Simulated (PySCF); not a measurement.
# Structure from NMR data

The spectra below were simulated for a compound C7H12.

¹H NMR (400 MHz, computed): δ 5.40 (m, 1H), 4.98 (m, 2H), 1.09 (s, 9H).

¹³C{¹H} NMR (computed): δ 218.2 (C), 107.9 (CH), 80.4 (CH2), 33.8 (C), 31.8 (CH3).

[PySCF: NMR shieldings at PBE0/pcSseg-1/GIAO; geometry: GFN2-xTB; in vacuum; equivalent nuclei averaged; non-relativistic Hamiltonian; single conformer]

Scale: ¹H (31.72 ppm) and ¹³C (186.93 ppm) vs TMS (reference shieldings calculated alike).

Question: Which candidate is it?
A. C1CCC2(C1)CC2
B. C=C(/C=C/C)CC
C. C=CC(=C)C(C)C
D. C=C(C)C(=C)CC
E. C=C=CC(C)(C)C

Answer: E. 

- Rings plus π bonds: 2 (no ring in the answer).
- 5 carbon signals for 7 carbons: some carbons are equivalent by symmetry or fast rotation.
- Carbon types of the structure: 2 × C, 1 × CH, 1 × CH2, 3 × CH3, which accounts for all hydrogens.
- δC 218.2: central carbon of an allene; the central sp carbon of an allene is among the most deshielded carbons of hydrocarbons.
- δC 107.9, 80.4: terminal carbon of a cumulated C=C=C unit.
- δC 33.8: allylic quaternary sp3 carbon; a saturated carbon with 4 carbon neighbours and no heteroatom attached.
- δC 31.8: methyl carbon; saturated and bonded to C and H only.
- δH 5.40, 4.98: hydrogen on a terminal carbon of a cumulated C=C=C unit; attached to an sp2 carbon and in the plane of the double bond.

The others: C=C(/C=C/C)CC would give 7 carbon signals, not 5; C1CCC2(C1)CC2 would give 4 carbon signals, not 5; C=CC(=C)C(C)C would give 6 carbon signals, not 5; C=C(C)C(=C)CC would give 7 carbon signals, not 5.

Shifts are as computed. Against solution values, carbons near 30 ppm lie about +3 ppm off and those near 130 ppm about +5 ppm. Of 1211 compounds with measured shifts, 218 miss one by over three times the rms of a fit or turn the order of signals round; such compounds aren't used in these exercises. No couplings were computed; multiplicities are counted from neighbouring protons, with m where these are inequivalent, close in shift, in a saturated or five-membered ring or joined by F or P, and br s for small geminal =CH2 splittings.

Run times: 5 timed runs behind this (PBE0/pcSseg-1 NMR shielding; inputs of 19 atoms) needed 19 to 58 s of wall time each (median 28 s), on one thread of Arm Neoverse N1 or Arm Neoverse V2 (where recorded). Some hosts were shared with other jobs, which can slow a run.
